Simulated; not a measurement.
Reactions of CH₉BOSi₂ (`C[SiH2]OB[SiH3]`).

Gas-phase electronic energies from the program, PBE0-D4/def2-TZVP geometries. CCSD(T)/CBS adds triple-zeta CCSD(T) − MP2 to the extrapolated MP2 energy (def2 sets, frozen cores). This one scheme is used for every species. Functionals use def2-TZVPP. B3LYP here is the variant with VWN-RPA as its local correlation; programs differ in this. For Ge outer-core shells are correlated without core-valence functions, which leaves a few kJ/mol of doubt a bond. Scalar relativity is left out up to krypton. One conformer a species, not always the lowest.

| reaction | PBE-D4 (kcal/mol) | B3LYP-D4 (kcal/mol) | ωB97X-V (kcal/mol) |
| --- | --- | --- | --- |
| `C[SiH2]OB[SiH3]` + `SS` → `C[SiH2]SS` + `OB[SiH3]` | 2.5 | 6.5 | 6.2 |
| `C[SiH2]OB[SiH3]` + `NC(O)(F)F` → `OC(F)(F)N[SiH3]` + `BO[SiH2]C` | -12.7 | -16.8 | -16.7 |
| `C[SiH2]OB[SiH3]` → `CB[SiH](O)[SiH3]` | 28.5 | 33.6 | 33.3 |
| `C[SiH2]OB[SiH3]` + H₂ → `BO[SiH2]C` + SiH₄ | -7.3 | -10.5 | -10.9 |
| `C[SiH2]OB[SiH3]` + SiH₄ → `[SiH3]B[SiH3]` + `C[SiH2]O` | 34.4 | 38.0 | 36.6 |
| `C[SiH2]OB[SiH3]` + `[CH3][GeH3]` → `C[SiH2][CH2][GeH3]` + `OB[SiH3]` | 17.9 | 21.6 | 20.5 |
| `C[SiH2]OB[SiH3]` → `OB[SiH3]` + `C[SiH]` | 74.3 | 76.6 | 79.5 |
| `C[SiH2]OB[SiH3]` → `BO[SiH2]C` + `[SiH2]` | 54.1 | 50.1 | 53.5 |
| `C[SiH2]OB[SiH3]` + `N[SiH3]` → `[SiH3]BN[SiH3]` + `C[SiH2]O` | -1.5 | 0.0 | 0.0 |
| `C[SiH2]OB[SiH3]` + `F[SiH2]F` → `C[SiH2][SiH](F)F` + `OB[SiH3]` | 17.3 | 23.4 | 22.9 |

(1) Give the CCSD(T)/CBS values in the same order. (An estimate is asked.)

Largest T1 diagnostic: 0.014, for `OB[SiH3]`.

Results:

(1) The calculation gave: 5.9, -16.9, 33.6, -10.5, 36.3, 20.2, 77.5, 50.7, -0.6, 24.4 kcal/mol.

Wall times of runs on species here (2 to 14 atoms): PBE-D4/def2-TZVPP single point (20 runs), 0.1 to 4.4 s each on 2 to 4 threads, plus one NVIDIA H100 GPU for one of the runs; PBE0-D4/def2-TZVP vibrational analysis (16 runs), 0.15 s to 3.6 min each on 2 to 4 threads. They ran on various AMD EPYC, Arm Neoverse and Intel Xeon processors (where recorded). Some hosts and some GPUs were shared with other jobs. The program was a development build.
